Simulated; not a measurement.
Reactions of ClHSSi, SMILES `S[Si]Cl`.

Computed with an electronic-structure code on PBE0-D4/def2-TZVP structures; ΔE is electronic, products minus reactants. CCSD(T)/CBS adds triple-zeta CCSD(T) − MP2 to the extrapolated MP2 energy (def2 sets, frozen cores). Small cases extrapolate CCSD(T) itself. DFT in def2-TZVPP. No spin–orbit coupling; open shells (•) take unrestricted orbitals. Spin–orbit coupling would lower the free atoms: a little for Cl, S, Si. Bonds to Br are less sure, by a few kJ/mol each and by 10 to 20 or more in all where they break to atoms, as the def2 sets lack core-valence functions. Scalar relativity is left out up to krypton. Each species was taken in one conformer, which may not be the lowest.

```
                                                  reaction  CCSD(T)/CBS(def2) (eV)
                           `S[Si]Cl` + H₂ → `[SiH]S` + HCl                       ?
                         `S[Si]Cl` + NH₃ → `N[Si]Cl` + H₂S                   -0.10
                      `S[Si]Cl` + CH₃SH → `CS[Si]Cl` + H₂S                    0.00
                        `S[Si]Cl` + HBr → `Cl[Si]Br` + H₂S                       ?
                           `S[Si]Cl` → Cl• + H• + S• + Si•                   12.10
`S[Si]Cl` + `[SiH3]N[SiH3]` → `[SiH3]N([SiH3])[Si]S` + HCl                    0.39
                        `S[Si]Cl` + HCl → `Cl[Si]Cl` + H₂S                       ?
                        `S[Si]Cl` + `CC` → `CC[Si]S` + HCl                    1.51
                          `S[Si]Cl` + H₂ → `[SiH]Cl` + H₂S                    1.09
                         `S[Si]Cl` + H₂O → `O[Si]Cl` + H₂S                   -0.41
```

Fill in the missing values. (Estimate.)

The program gave: `S[Si]Cl` + H₂ → `[SiH]S` + HCl: +1.14 eV; `S[Si]Cl` + HBr → `Cl[Si]Br` + H₂S: -0.24 eV; `S[Si]Cl` + HCl → `Cl[Si]Cl` + H₂S: -0.25 eV.

Largest T1 diagnostic: 0.016, for `[SiH]S`.

Extrapolated directly: `S[Si]Cl` + H₂ → `[SiH]S` + HCl; `S[Si]Cl` + NH₃ → `N[Si]Cl` + H₂S; `S[Si]Cl` + CH₃SH → `CS[Si]Cl` + H₂S; `S[Si]Cl` → Cl• + H• + S• + Si•; `S[Si]Cl` + HCl → `Cl[Si]Cl` + H₂S; `S[Si]Cl` + `CC` → `CC[Si]S` + HCl; `S[Si]Cl` + H₂ → `[SiH]Cl` + H₂S; `S[Si]Cl` + H₂O → `O[Si]Cl` + H₂S.

Wall times of runs on species here (2 to 12 atoms): PBE0-D4/def2-TZVPP single point (19 runs), 0.05 to 8.5 s each on 2 to 4 threads; CCSD(T)/def2-TZVPP single point (19 runs), 0.1 s to 5.4 min each on 2 to 4 threads, plus one NVIDIA H100 GPU for 3 of the runs; PBE0-D4/def2-TZVP relaxation (19 runs), 0.15 s to 1.8 min each on 2 to 4 threads; PBE0-D4/def2-TZVP vibrational analysis (19 runs), 0.15 s to 7.4 min each on 2 to 4 threads. They ran on various AMD EPYC, Arm Neoverse and Intel Xeon processors (where recorded). Some hosts and some GPUs were shared with other jobs. The program was a development build.
